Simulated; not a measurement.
The numbers below are computed, except where a source is named.
Excited configurations of the mendelevium ion Md7+: one electron is placed in a higher orbital outside [Rn] 5f7. The ground configuration is [Rn] 5f8. Code: a radial shooting solver on a logarithmic mesh with Libxc functionals. Model: scalar-relativistic Kohn-Sham, r2SCAN, spin-polarised, spherical densities, finite nucleus; open shells are filled with parallel spins first (spin-orbit coupling, left out, can overturn this in heavy ions); meta-GGA in the generalised Kohn-Sham scheme; Fermi nuclear charge, rms radius 5.89 fm (estimated from 0.836 A^(1/3) + 0.57 fm). Excitation = E - E(ground); binding = E(ion) - E, where the ion is the core of charge +8; n* = 8/sqrt(2 binding) in atomic units. These energies are relativistic, and a one-electron ion of charge +8 with no core already has n* below n in this formula (scalar-relativistic equation, point nucleus: 6d 6.000, 6f 6.000, 7s 6.998, 7p 6.999, 7d 7.000, 7f 7.000). The quantum defect is therefore taken as that value minus n*, so that it holds no relativistic shift of the bare ion.

[
 {"outer orbital": "6d", "excitation (eV)": "31.610", "binding (eV)": "86.051", "quantum defect": "2.818", "<r> (bohr)": "1.689"},
 {"outer orbital": "6f", "excitation (eV)": "66.436", "binding (eV)": "51.226", "quantum defect": "1.877", "<r> (bohr)": "2.483"},
 {"outer orbital": "7s", "excitation (eV)": "41.765", "binding (eV)": "75.896", "quantum defect": "3.611", "<r> (bohr)": "2.238"},
 {"outer orbital": "7p", "excitation (eV)": "56.043", "binding (eV)": "61.618", "quantum defect": "3.240", "<r> (bohr)": "2.640"},
 {"outer orbital": "7d", "excitation (eV)": "70.708", "binding (eV)": "46.953", "quantum defect": "2.693", "<r> (bohr)": "3.237"},
 {"outer orbital": "7f", "excitation (eV)": "84.736", "binding (eV)": "32.925", "quantum defect": "1.857", "<r> (bohr)": "4.283"}
]

The Delta-SCF ionisation energy is 117.66 eV (NIST Atomic Spectra Database: 115 eV, theoretical). Self-interaction in the functional shifts the binding energies and quantum defects, so they are the method's values and not measured ones. Open shells are spherical and high-spin; term and fine-structure splittings are not resolved. Spin-orbit splitting is averaged out at the scalar-relativistic level.

Cost: 8 timed runs behind this needed 0.38 to 0.54 s of wall time each (median 0.39 s), on one thread (processor not recorded).
